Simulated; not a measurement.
Br₂Zn, charge -1, doublet, geometry from GFN2-xTB (such geometries of metal compounds can be far from the true shape) (a state made from the parent by changing its charge; the spin is typed, not shown lowest) (a gas-phase anion, which may not be bound at this level). Base run: B3LYP/pcseg-1.

The input:
Input:
```yaml
crystal:
  periodic: [false, false, false]
  atoms:
    - {symbol: Zn, position_ang: [-0.44726896, -0.63134001, -0.74342448]}
    - {symbol: Br, position_ang: [-0.03145420, 2.05256578, -1.06046508]}
    - {symbol: Br, position_ang: [0.41482759, -1.51141719, 1.69768606]}
basis:
  gaussian:
    orbitals: pcseg-1.json
hamiltonian:
  xc: b3lyp
total_charge: -1
magnetization: {spin_polarized: true, initial_magnetization: 1}
```
The basis file holds pcseg-1 in the JSON format of the Basis Set Exchange.

Variants of this job, named by their change:

| change | ΔE vs base (eV) | <S^2> |
|---|---|---|
| base | 0.00 | 0.752 |
| charge = -2; multiplicity = 1 | 3.06 | 0.000 |
| charge = 0; multiplicity = 3 | 4.40 | 2.004 |
| charge = -1; multiplicity = 4 | 7.52 | 3.754 |
| charge = 0; multiplicity = 1 | 2.97 | 0.000 |
| charge = 1; multiplicity = 2 | 12.68 | 0.754 |
| reference = restricted open-shell | 0.01 | 0.750 |
| charge = -1; multiplicity = 6 | 16.74 | 8.754 |
| charge = 1; multiplicity = 2; reference = restricted open-shell | 12.70 | 0.750 |

All states are at the same geometry, so the differences are vertical. Another spin state of an ion may lie lower. Anions depend strongly on diffuse functions, and one that lies above the neutral species isn't bound at this level. A row whose <S^2> is well above S(S+1) is a mixture of spin states.
